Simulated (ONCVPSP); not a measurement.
# Pseudopotential generation for tin: ONCV, PBEsol, fully relativistic.

Input for ONCVPSP 4.0.1:

```
# ATOM AND REFERENCE CONFIGURATION
# atsym  z   nc   nv     iexc    psfile
  Sn 50.00    6    5  -116133      upf
#
#   n    l    f
    1    0    2.00
    2    0    2.00
    2    1    6.00
    3    0    2.00
    3    1    6.00
    3    2   10.00
    4    0    2.00
    4    1    6.00
    4    2   10.00
    5    0    2.00
    5    1    1.00
#
# PSEUDOPOTENTIAL AND OPTIMIZATION
# lmax
    3
#
#   l,   rc,      ep,       ncon, nbas, qcut
    0    1.30    0.00    4    9    9.80
    1    1.30    0.00    4    8    8.80
    2    1.35    0.00    3    8   10.60
    3    1.25    0.11    4    7    8.70
#
# LOCAL POTENTIAL
# lloc, lpopt,  rc(5),   dvloc0
    4    5    1.00    0.00
#
# VANDERBILT-KLEINMAN-BYLANDER PROJECTORs
# l, nproj, debl
    0    2    3.70
    1    2    1.70
    2    1    0.40
    3    3    3.90
#
# MODEL CORE CHARGE
# icmod, fcfact, rcfact
    3    4.50    1.50
#
# LOG DERIVATIVE ANALYSIS
# epsh1, epsh2, depsh
   -7.00    5.00    0.04
#
# OUTPUT GRID
# rlmax, drl
    6.00    0.01
#
# TEST CONFIGURATIONS
# ncnf
    4
# nvcnf
#   n    l    f
    5
    4    0    2.00
    4    1    6.00
    4    2   10.00
    5    0    2.00
    5    1    2.00
#
    5
    4    0    2.00
    4    1    6.00
    4    2   10.00
    5    0    2.00
    5    1    0.00
#
    5
    4    0    2.00
    4    1    6.00
    4    2   10.00
    5    0    1.00
    5    1    0.00
#
    5
    4    0    2.00
    4    1    6.00
    4    2   10.00
    5    0    0.00
    5    1    0.00
#
```

Command:

```bash
oncvpspr.x < Sn.dat > Sn.out
```

Resulting log (shortened: citation, most of the input echo, consistency checks and plot data are left out):

```
ONCVPSP  (Optimized Norm-Conservinng Vanderbilt PSeudopotential)
relativistic version 4.0.1

#   n    l    f        energy (Ha)
    1    0    2.00    -1.0652888D+03
    2    0    2.00    -1.6103227D+02
    2    1    6.00    -1.4198811D+02    -1.5045711D+02
    3    0    2.00    -3.1305268D+01
    3    1    6.00    -2.5463008D+01    -2.7009385D+01
    3    2   10.00    -1.7545142D+01    -1.7864469D+01
    4    0    2.00    -5.2058407D+00
    4    1    6.00    -3.4978350D+00    -3.7770124D+00
    4    2   10.00    -1.2255588D+00    -1.2639973D+00
    5    0    2.00    -6.5699786D-01
    5    1    1.00    -3.7128439D-01    -3.9267805D-01

Reference configufation results
  iterations    26
  all-electron total energy (Ha)   -6.17599634D+03

Begin loop to  construct optimized pseudo wave functions
and semi-local pseudopoentials for all angular momenta

Calculating optimized projector #   1

 for l=   0

    Fraction of norm inside rc  0.944932
    Optimizing pswf for qcut=   9.79 a_B^-1,  ecut=  47.96 Ha
    Residual kinetic energy error=  3.33D-06 Ha

    Energy error per electron        Cutoff
         Ha          eV             Ha
         0.01000     0.27211       28.15
         0.00100     0.02721       35.50
         0.00010     0.00272       41.08
         0.00001     0.00027       45.36

Calculating optimized projector #   2

 for l=   0

    Fraction of norm inside rc  0.071423
    Optimizing pswf for qcut=   9.79 a_B^-1,  ecut=  47.96 Ha
    Residual kinetic energy error=  3.97D-06 Ha

    Energy error per electron        Cutoff
         Ha          eV             Ha
         0.01000     0.27211       24.67
         0.00100     0.02721       33.73
         0.00010     0.00272       40.61
         0.00001     0.00027       45.74

Calculating optimized projector #   1

 for l=   1

    Fraction of norm inside rc  0.894036
    Optimizing pswf for qcut=   8.80 a_B^-1,  ecut=  38.71 Ha
    Residual kinetic energy error=  2.92D-05 Ha

    Energy error per electron        Cutoff
         Ha          eV             Ha
         0.01000     0.27211       17.88
         0.00100     0.02721       21.87
         0.00010     0.00272       31.23
         0.00001     0.00027       84.21

Calculating optimized projector #   2

 for l=   1

    Fraction of norm inside rc  0.037385
    Optimizing pswf for qcut=   8.80 a_B^-1,  ecut=  38.71 Ha
    Residual kinetic energy error=  1.86D-05 Ha

    Energy error per electron        Cutoff
         Ha          eV             Ha
         0.01000     0.27211       13.98
         0.00100     0.02721       18.63
         0.00010     0.00272       25.02
         0.00001     0.00027       44.65

Calculating optimized projector #   1

 for l=   1

    Fraction of norm inside rc  0.912367
    Optimizing pswf for qcut=   8.80 a_B^-1,  ecut=  38.71 Ha
    Residual kinetic energy error=  1.52D-05 Ha

    Energy error per electron        Cutoff
         Ha          eV             Ha
         0.01000     0.27211       19.51
         0.00100     0.02721       24.01
         0.00010     0.00272       27.58
         0.00001     0.00027       56.22

Calculating optimized projector #   2

 for l=   1

    Fraction of norm inside rc  0.040196
    Optimizing pswf for qcut=   8.80 a_B^-1,  ecut=  38.71 Ha
    Residual kinetic energy error=  1.65D-05 Ha

    Energy error per electron        Cutoff
         Ha          eV             Ha
         0.01000     0.27211       15.42
         0.00100     0.02721       20.31
         0.00010     0.00272       24.76
         0.00001     0.00027       44.18

Calculating optimized projector #   1

 for l=   2

    Fraction of norm inside rc  0.750915
    Optimizing pswf for qcut=  10.60 a_B^-1,  ecut=  56.13 Ha
    Residual kinetic energy error=  1.04D-06 Ha

    Energy error per electron        Cutoff
         Ha          eV             Ha
         0.01000     0.27211       32.46
         0.00100     0.02721       40.31
         0.00010     0.00272       46.41
         0.00001     0.00027       51.39

Calculating optimized projector #   1

 for l=   2

    Fraction of norm inside rc  0.761442
    Optimizing pswf for qcut=  10.60 a_B^-1,  ecut=  56.13 Ha
    Residual kinetic energy error=  1.22D-06 Ha

    Energy error per electron        Cutoff
         Ha          eV             Ha
         0.01000     0.27211       32.86
         0.00100     0.02721       40.65
         0.00010     0.00272       46.71
         0.00001     0.00027       51.67

   Wellstate for l =  3  n =  4 kap= -4
     eigenvalue =   0.1100
     asymptotic potential =   0.6100
     half-point radius =  9.3269

   Wellstate for l =  3  n =  6 kap= -4
     eigenvalue =   4.0100
     asymptotic potential =   4.5100
     half-point radius =  2.7840

   Wellstate for l =  3  n =  7 kap= -4
     eigenvalue =   7.9100
     asymptotic potential =   8.4100
     half-point radius =  2.5534

Calculating optimized projector #   1

 for l=   3

    Fraction of norm inside rc  0.003243
    Optimizing pswf for qcut=   8.71 a_B^-1,  ecut=  37.90 Ha
    Residual kinetic energy error=  1.06D-04 Ha

    Energy error per electron        Cutoff
         Ha          eV             Ha
         0.01000     0.27211        8.94
         0.00100     0.02721       25.79
         0.00010     0.00272       38.43
         0.00001     0.00027      109.95

Calculating optimized projector #   2

 for l=   3

    Fraction of norm inside rc  0.109905
    Optimizing pswf for qcut=   8.71 a_B^-1,  ecut=  37.90 Ha
    Residual kinetic energy error=  6.59D-02 Ha

    Energy error per electron        Cutoff
         Ha          eV             Ha
         0.01000     0.27211       49.16
         0.00100     0.02721      124.51
         0.00010     0.00272      155.55
         0.00001     0.00027      172.04

Calculating optimized projector #   3

 for l=   3

    Fraction of norm inside rc  0.076111
    Optimizing pswf for qcut=   8.71 a_B^-1,  ecut=  37.90 Ha
    Residual kinetic energy error=  2.01D-01 Ha

    Energy error per electron        Cutoff
         Ha          eV             Ha
         0.01000     0.27211       56.85
         0.00100     0.02721      192.46
         0.00010     0.00272      222.29
         0.00001     0.00027      272.15

   Wellstate for l =  3  n =  4 kap=  3
     eigenvalue =   0.1100

   Wellstate for l =  3  n =  6 kap=  3
     eigenvalue =   4.0100

   Wellstate for l =  3  n =  7 kap=  3
     eigenvalue =   7.9082

Calculating optimized projector #   1

 for l=   3

    Fraction of norm inside rc  0.003265
    Optimizing pswf for qcut=   8.71 a_B^-1,  ecut=  37.90 Ha
    Residual kinetic energy error=  1.08D-04 Ha

    Energy error per electron        Cutoff
         Ha          eV             Ha
         0.01000     0.27211        9.03
         0.00100     0.02721       25.88
         0.00010     0.00272       38.54
         0.00001     0.00027      110.23

Calculating optimized projector #   2

 for l=   3

    Fraction of norm inside rc  0.109949
    Optimizing pswf for qcut=   8.71 a_B^-1,  ecut=  37.90 Ha
    Residual kinetic energy error=  6.69D-02 Ha

    Energy error per electron        Cutoff
         Ha          eV             Ha
         0.01000     0.27211       49.27
         0.00100     0.02721      125.00
         0.00010     0.00272      155.75
         0.00001     0.00027      172.19

Calculating optimized projector #   3

 for l=   3

    Fraction of norm inside rc  0.076456
    Optimizing pswf for qcut=   8.71 a_B^-1,  ecut=  37.90 Ha
    Residual kinetic energy error=  2.03D-01 Ha

    Energy error per electron        Cutoff
         Ha          eV             Ha
         0.01000     0.27211       56.99
         0.00100     0.02721      192.80
         0.00010     0.00272      222.46
         0.00001     0.00027      272.69

Construct Vanderbilt / Kleinmman-Bylander projectors

B matrix Hermiticity error, ll=  0  kap= -1
   1   2    8.7406D-04

  Orthonormal projector coefficients  1.8846E+01  2.7343E+00

B matrix Hermiticity error, ll=  1  kap= -2
   1   2    4.2264D-04

  Orthonormal projector coefficients  1.0433E+01  1.8359E+00

B matrix Hermiticity error, ll=  1  kap=  1
   1   2    4.8352D-04

  Orthonormal projector coefficients  9.8152E+00  1.7095E+00

B matrix Hermiticity error, ll=  3  kap= -4
   1   2   -3.1585D-05
   1   3    2.8130D-05
   2   3    2.5649D-04

  Orthonormal projector coefficients -9.8689E+01 -1.0192E+01 -5.2223E+00

B matrix Hermiticity error, ll=  3  kap=  3
   1   2   -3.1720D-05
   1   3    2.8187D-05
   2   3    2.5744D-04

  Orthonormal projector coefficients -9.8097E+01 -1.0229E+01 -5.2391E+00

 Orthonormal scalar projector coefficients, l =  1
  1.0223E+01  1.7962E+00  1.9062E-03  6.3444E-05

 Orthonormal spin-orbit projector coefficients, l =  1
  5.6015E-01 -1.4210E-01  7.9649E-02 -1.4011E-03

 Orthonormal scalar projector coefficients, l =  2
  2.6255E+00  1.3000E-03

 Orthonormal spin-orbit projector coefficients, l =  2
 -4.8864E-02  4.6565E-02

 Orthonormal scalar projector coefficients, l =  3
 -9.8435E+01 -1.0208E+01 -5.2295E+00 -6.4010E-06 -2.8125E-06 -7.1424E-08

 Orthonormal spin-orbit projector coefficients, l =  3
 -1.7623E-01  1.4500E-02  7.6982E-03  8.4530E-04 -7.5734E-04 -1.9872E-05

Model core correction analysis
  based on d2Exc/dn_idn_j

d2excae - all-electron derivatives

   -2.620824D-02   -2.383686D-02   -1.770960D-02   -2.140983D-03
   -1.244981D-03
   -2.383690D-02   -2.244379D-02   -1.772206D-02   -2.544645D-03
   -1.356019D-03
   -1.770967D-02   -1.772209D-02   -1.665274D-02   -5.698746D-03
   -3.095554D-03
   -2.140976D-03   -2.544599D-03   -5.698411D-03   -2.394761D-02
   -2.181751D-02
   -1.244984D-03   -1.356001D-03   -3.095288D-03   -2.181517D-02
   -2.570607D-02

d2excps - pseudofunction derivatives with no core correction

   -4.133290D-02   -3.609439D-02   -2.551913D-02   -3.580330D-03
   -1.998023D-03
   -3.609494D-02   -3.344140D-02   -2.571498D-02   -3.806674D-03
   -2.027196D-03
   -2.551942D-02   -2.571509D-02   -2.396544D-02   -7.420616D-03
   -3.973496D-03
   -3.580354D-03   -3.806567D-03   -7.419868D-03   -2.980753D-02
   -2.689260D-02
   -1.998087D-03   -2.027159D-03   -3.972843D-03   -2.688840D-02
   -3.149717D-02

rms 2nd derivative error    6.601950E-03

rmatch, rhocmatch    0.5414   41.9877

Teter function model core charge with specified parameters

d2excps - pseudofunction derivatives with core correction

   -2.979870D-02   -2.797522D-02   -2.174398D-02   -2.380516D-03
   -1.382106D-03
   -2.797524D-02   -2.710483D-02   -2.257259D-02   -2.990400D-03
   -1.556127D-03
   -2.174402D-02   -2.257260D-02   -2.225424D-02   -7.063852D-03
   -3.747632D-03
   -2.380458D-03   -2.990255D-03   -7.063099D-03   -2.967877D-02
   -2.682921D-02
   -1.382093D-03   -1.556068D-03   -3.746976D-03   -2.682501D-02
   -3.146183D-02

rms 2nd derivative error    3.471303E-03

Pseudoatom total energy -214.781864

Diagnostic tests using Vanderbilt-Kleinman-Bylander pseudopotentials
  relativistic with J = L +/- 1/2 projectors

   l  kap   rcore       rmatch      e in        delta e    norm test   slope test

   0  -1   1.3044398   1.3440454  -5.2058407   0.0000067   1.0002727   1.0002586
   0  -1   1.3044398   1.3440454  -0.6569979   0.0000149   1.0000715   1.0000575

   1  -2   1.3044398   1.3440454  -3.4978350  -0.0000079   1.0002253   1.0002444
   1   1   1.3044398   1.3440454  -3.7770124   0.0000036   1.0002451   1.0002428
   1  -2   1.3044398   1.3440454  -0.3712844   0.0000087   1.0000786   1.0000645
   1   1   1.3044398   1.3440454  -0.3926780   0.0000234   1.0001126   1.0000995

   2  -3   1.3521097   1.3931627  -1.2255588  -0.0000402   0.9999894   1.0000178
   2   2   1.3521097   1.3931627  -1.2639973  -0.0000175   1.0000004   0.9999749

   3  -4   1.2509449   1.2889263   0.1100000  -0.0000286   1.0001020   1.0001020
   3   3   1.2509449   1.2889263   0.1099807   0.0000109   1.0001121   1.0001121
   3  -4   1.2509449   1.2889263   4.0100000  -0.0000825   1.0004527   1.0004527
   3   3   1.2509449   1.2889263   4.0082486  -0.0000687   1.0004376   1.0004376
   3  -4   1.2509449   1.2889263   7.9100000   0.0008750   0.9994622   0.9994622
   3   3   1.2509449   1.2889263   7.9081133   0.0013709   0.9989876   0.9989876

Diagnostic tests using Vanderbilt-Kleinman-Bylander pseudopotentials
  relativistic with scalar and spin-orbit non-local projectors

   l  kap   rcore       rmatch      e in        delta e    norm test   slope test

   0  -1   1.3044398   1.3440454  -5.2058407   0.0000067   1.0002727   1.0002586
   0  -1   1.3044398   1.3440454  -0.6569979   0.0000149   1.0000715   1.0000575

   1  -2   1.3044398   1.3440454  -3.4978350  -0.0001198   1.0002230   1.0002138
   1   1   1.3044398   1.3440454  -3.7770124  -0.0001022   1.0002402   1.0002142
   1  -2   1.3044398   1.3440454  -0.3712844   0.0000083   1.0000741   1.0000639
   1   1   1.3044398   1.3440454  -0.3926780   0.0000233   1.0001118   1.0000993

   2  -3   1.3521097   1.3931627  -1.2255588  -0.0003057   1.0000652   0.9998821
   2   2   1.3521097   1.3931627  -1.2639973  -0.0002908   1.0000794   0.9998473

   3  -4   1.2509449   1.2889263   0.1100000  -0.0000169   1.0001024   1.0001024
   3   3   1.2509449   1.2889263   0.1099807   0.0000013   1.0001114   1.0001114
   3  -4   1.2509449   1.2889263   4.0100000  -0.0000790   1.0004540   1.0004540
   3   3   1.2509449   1.2889263   4.0082486  -0.0000681   1.0004365   1.0004365
   3  -4   1.2509449   1.2889263   7.9100000   0.0008791   0.9994613   0.9994613
   3   3   1.2509449   1.2889263   7.9081133   0.0013661   0.9989889   0.9989889

Ghost test for J = L + 1/2

 Testing for bound ghosts
   n   l    E NL Schr. Eq   E Basis Diag.   E Cutoff

   1   0       -5.205834       -5.205834    206.19
   2   0       -0.656983       -0.589515    206.19

   2   1       -3.497843       -3.497837    178.79
   3   1       -0.371276       -0.207607    178.79

   3   2       -1.225599       -1.224946    141.46

   4   3       -0.035200        0.611588    246.44

 Testing for highly-localized positive-energy ghosts
       l    <radius>/rc     E Basis Diag.   E Cutoff

       3        0.405380        7.150903    246.44  WARNING - GHOST(+)

       3        0.832153      114.175084    246.44  WARNING - GHOST(+)

Ghost test for J = L - 1/2

 Testing for bound ghosts
   n   l    E NL Schr. Eq   E Basis Diag.   E Cutoff

   1   0       -5.205834       -5.205834    206.19
   2   0       -0.656983       -0.589515    206.19

   2   1       -3.777009       -3.777005    178.79
   3   1       -0.392655       -0.247575    178.79

   3   2       -1.264015       -1.263448    141.46

   4   3       -0.035200        0.610913    246.44

 Testing for highly-localized positive-energy ghosts
       l    <radius>/rc     E Basis Diag.   E Cutoff

       3        0.403614        7.599336    246.44  WARNING - GHOST(+)

       3        0.836290      114.177327    246.44  WARNING - GHOST(+)

Test configuration 0

   n   l kap    f        eae           eps        diff
   1   0  -1  2.0000-1065.28883228
   2   0  -1  2.0000 -161.03226710
   2   1  -2  4.0000 -141.98810672
   2   1   1  2.0000 -150.45710846
   3   0  -1  2.0000  -31.30526758
   3   1  -2  4.0000  -25.46300787
   3   1   1  2.0000  -27.00938455
   3   2  -3  6.0000  -17.54514250
   3   2   2  4.0000  -17.86446871
   4   0  -1  2.0000   -5.20584072   -5.20583401    6.71E-06
   4   1  -2  4.0000   -3.49783500   -3.49784292   -7.93E-06
   4   1   1  2.0000   -3.77701239   -3.77700882    3.57E-06
   4   2  -3  6.0000   -1.22555878   -1.22559899   -4.02E-05
   4   2   2  4.0000   -1.26399734   -1.26401489   -1.75E-05
   5   0  -1  2.0000   -0.65699786   -0.65698294    1.49E-05
   5   1  -2  0.6667   -0.37128439   -0.37127566    8.73E-06
   5   1   1  0.3333   -0.39267805   -0.39265462    2.34E-05

    Total energies and differences
      AE_ref= -6.17599634E+03  AE_tst= -6.17599634E+03  dif=  0.00E+00
      PS_ref= -2.14781864E+02  PS_tst= -2.14781864E+02  dif=  6.25E-13
      PSP excitation error= -6.25E-13

Test configuration 1

   n   l kap    f        eae           eps        diff
   1   0  -1  2.0000-1064.99172880
   2   0  -1  2.0000 -160.73665392
   2   1  -2  4.0000 -141.69233199
   2   1   1  2.0000 -150.16127331
   3   0  -1  2.0000  -31.01003836
   3   1  -2  4.0000  -25.16777081
   3   1   1  2.0000  -26.71413015
   3   2  -3  6.0000  -17.24994941
   3   2   2  4.0000  -17.56927113
   4   0  -1  2.0000   -4.91113183   -4.91101826    1.14E-04
   4   1  -2  4.0000   -3.20312803   -3.20308215    4.59E-05
   4   1   1  2.0000   -3.48229851   -3.48222698    7.15E-05
   4   2  -3  6.0000   -0.93177838   -0.93182811   -4.97E-05
   4   2   2  4.0000   -0.97012383   -0.97014947   -2.56E-05
   5   0  -1  2.0000   -0.38907793   -0.38906624    1.17E-05
   5   1  -2  1.3333   -0.13113756   -0.13113419    3.37E-06
   5   1   1  0.6667   -0.14778296   -0.14776777    1.52E-05

    Total energies and differences
      AE_ref= -6.17599634E+03  AE_tst= -6.17625033E+03  dif= -2.54E-01
      PS_ref= -2.14781864E+02  PS_tst= -2.15035844E+02  dif= -2.54E-01
      PSP excitation error= -1.09E-05

Test configuration 2

   n   l kap    f        eae           eps        diff
   1   0  -1  2.0000-1065.64301678
   2   0  -1  2.0000 -161.38323117
   2   1  -2  4.0000 -142.33939492
   2   1   1  2.0000 -150.80852311
   3   0  -1  2.0000  -31.65537833
   3   1  -2  4.0000  -25.81312951
   3   1   1  2.0000  -27.35954884
   3   2  -3  6.0000  -17.89518283
   3   2   2  4.0000  -18.21452000
   4   0  -1  2.0000   -5.55451471   -5.55478679   -2.72E-04
   4   1  -2  4.0000   -3.84635983   -3.84651099   -1.51E-04
   4   1   1  2.0000   -4.12560380   -4.12577981   -1.76E-04
   4   2  -3  6.0000   -1.57179800   -1.57182589   -2.79E-05
   4   2   2  4.0000   -1.61043838   -1.61044701   -8.63E-06
   5   0  -1  2.0000   -0.96118340   -0.96118146    1.94E-06
   5   1  -2  0.0000   -0.64554823   -0.64554823    0.00E+00
   5   1   1  0.0000   -0.67208025   -0.67208025    0.00E+00

    Total energies and differences
      AE_ref= -6.17599634E+03  AE_tst= -6.17548220E+03  dif=  5.14E-01
      PS_ref= -2.14781864E+02  PS_tst= -2.14267738E+02  dif=  5.14E-01
      PSP excitation error=  1.32E-05

Test configuration 3

   n   l kap    f        eae           eps        diff
   1   0  -1  2.0000-1066.09549437
   2   0  -1  2.0000 -161.82920948
   2   1  -2  4.0000 -142.78571120
   2   1   1  2.0000 -151.25503532
   3   0  -1  2.0000  -32.10086516
   3   1  -2  4.0000  -26.25858931
   3   1   1  2.0000  -27.80507644
   3   2  -3  6.0000  -18.34041976
   3   2   2  4.0000  -18.65976764
   4   0  -1  2.0000   -5.99736007   -5.99850852   -1.15E-03
   4   1  -2  4.0000   -4.28838323   -4.28895499   -5.72E-04
   4   1   1  2.0000   -4.56793277   -4.56866080   -7.28E-04
   4   2  -3  6.0000   -2.00713274   -2.00714946   -1.67E-05
   4   2   2  4.0000   -2.04627779   -2.04628878   -1.10E-05
   5   0  -1  1.0000   -1.32127491   -1.32138032   -1.05E-04
   5   1  -2  0.0000   -0.97138368   -0.97138368    0.00E+00
   5   1   1  0.0000   -1.00398219   -1.00398219    0.00E+00

    Total energies and differences
      AE_ref= -6.17599634E+03  AE_tst= -6.17434243E+03  dif=  1.65E+00
      PS_ref= -2.14781864E+02  PS_tst= -2.13127932E+02  dif=  1.65E+00
      PSP excitation error= -3.03E-05

Test configuration 4

   n   l kap    f        eae           eps        diff
   1   0  -1  2.0000-1066.58178949
   2   0  -1  2.0000 -162.30719592
   2   1  -2  4.0000 -143.26413247
   2   1   1  2.0000 -151.73370871
   3   0  -1  2.0000  -32.57798472
   3   1  -2  4.0000  -26.73567129
   3   1   1  2.0000  -28.28225722
   3   2  -3  6.0000  -18.81725204
   3   2   2  4.0000  -19.13661763
   4   0  -1  2.0000   -6.47026776   -6.47261391   -2.35E-03
   4   1  -2  4.0000   -4.75985998   -4.76104063   -1.18E-03
   4   1   1  2.0000   -5.03993678   -5.04144207   -1.51E-03
   4   2  -3  6.0000   -2.46976588   -2.46982289   -5.70E-05
   4   2   2  4.0000   -2.50954073   -2.50960907   -6.83E-05
   5   0  -1  0.0000   -1.69774623   -1.69774623    0.00E+00
   5   1  -2  0.0000   -1.31419060   -1.31419060    0.00E+00
   5   1   1  0.0000   -1.35310193   -1.35310193    0.00E+00

    Total energies and differences
      AE_ref= -6.17599634E+03  AE_tst= -6.17283412E+03  dif=  3.16E+00
      PS_ref= -2.14781864E+02  PS_tst= -2.11619419E+02  dif=  3.16E+00
      PSP excitation error= -2.31E-04
```

The run took about 6.6 s on one core of a shared server CPU.
